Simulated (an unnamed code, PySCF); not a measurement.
This unnamed-code input computes a PBE0/def2-TZVPD energy:

Unnamed-code input:
```yaml
crystal:
  periodic: [false, false, false]
  atoms:
    - {symbol: Si, position_ang: [-0.50913027, -0.96566052, -0.92254312]}
    - {symbol: N, position_ang: [-0.12914695, 0.36811009, 0.33487157]}
    - {symbol: C, position_ang: [0.60145331, 1.48057050, -0.20970711]}
    - {symbol: H, position_ang: [0.07245705, 1.88703474, -1.07635629]}
    - {symbol: H, position_ang: [0.70408556, 2.28942392, 0.53302838]}
    - {symbol: H, position_ang: [1.63140683, 1.22474884, -0.54793683]}
    - {symbol: C, position_ang: [0.51137382, -0.12744558, 1.52317648]}
    - {symbol: H, position_ang: [0.61327149, 0.66829469, 2.28004340]}
    - {symbol: H, position_ang: [-0.08547122, -0.93215537, 1.96175280]}
    - {symbol: H, position_ang: [1.53271567, -0.53699477, 1.35061172]}
    - {symbol: H, position_ang: [-1.51358607, -0.11711471, -1.73631207]}
    - {symbol: H, position_ang: [-1.59998956, -1.65951023, -0.07414468]}
basis:
  gaussian:
    orbitals: def2-TZVPD
hamiltonian:
  xc: {name: PBE0}
total_charge: -1
output: {forces: true}
```

### Question
Write an input for the same energy in PySCF and say what it gives.

### Answer

```python
from pyscf import gto, scf, dft

mol = gto.M(
    atom='''
    Si   -0.50913027   -0.96566052   -0.92254312
    N    -0.12914695    0.36811009    0.33487157
    C     0.60145331    1.48057050   -0.20970711
    H     0.07245705    1.88703474   -1.07635629
    H     0.70408556    2.28942392    0.53302838
    H     1.63140683    1.22474884   -0.54793683
    C     0.51137382   -0.12744558    1.52317648
    H     0.61327149    0.66829469    2.28004340
    H    -0.08547122   -0.93215537    1.96175280
    H     1.53271567   -0.53699477    1.35061172
    H    -1.51358607   -0.11711471   -1.73631207
    H    -1.59998956   -1.65951023   -0.07414468
    ''',
    basis='def2-tzvpd',
    charge=-1,
    spin=0,
    verbose=4,
)

mf = dft.RKS(mol, xc='pbe0').density_fit(auxbasis='def2-universal-jkfit')
mf.grids.level = 3
mf.conv_tol = 1e-9
mf.max_cycle = 100
mf.max_memory = 1500
mf.kernel()
if not mf.converged:
    mf = mf.newton()
    mf.kernel(mf.make_rdm1())
mf.analyze()
```
It gives -425.02661 Eh, and the unnamed code -425.02653 Eh, a difference of 0.08 mEh, from the treatment of integrals and grids.

It need not be the lowest isomer of its formula. Whether it binds its extra electron was not tested at this geometry.
